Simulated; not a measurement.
Polarisabilities and homonuclear dispersion coefficients (atomic units). Method: scalar-relativistic Kohn-Sham, LB94 model potential, spin-polarised, spherical densities, finite nucleus; open shells are filled with parallel spins first (spin-orbit coupling, left out, can overturn this in heavy ions); Fermi nuclear charge, rms radius of each element as measured or else 0.836 A^(1/3) + 0.57 fm; computed with a radial shooting solver on a logarithmic mesh with Libxc functionals. Response by self-consistent Sternheimer equations with the Hartree and adiabatic LDA kernel, the relativistic mass of each level held fixed and spin-orbit coupling left out. For heavy and open-shell atoms this level of theory can miss by tens of per cent. "Uncoupled" leaves out the induced potential. Quadrupole and octupole values are given only where no p, d or f shell is open.

species      configuration  alpha1 (bohr^3)  alpha1, uncoupled     C6  recommended alpha1
S             [Ne] 3s2 3p4            19.94              30.26  136.4        19.4 +/- 0.1
Os3+         [Xe] 4f14 5d5            7.014              10.40  39.28                   -
Si+           [Ne] 3s2 3p1            18.15              29.67  92.94                   -
Mn+           [Ar] 3d5 4s1            22.47              31.45  106.8                   -
Os+      [Xe] 4f14 5d6 6s1            23.67              41.19  190.2                   -
Hs       [Rn] 5f14 6d6 7s2            38.68              81.27  469.1            36 +/- 4
Fm           [Rn] 5f12 7s2            79.57              139.5  982.0          113 +/- 20
Am            [Rn] 5f7 7s2            102.9              193.9      -          131 +/- 25

Recommended values: Schwerdtfeger and Nagle, table of static dipole polarisabilities (2023 update), measured or computed.

Time and hardware: 8 timed runs behind this needed 0.4 to 2.3 s of wall time each (median 1.6 s), on one thread (processor not recorded).
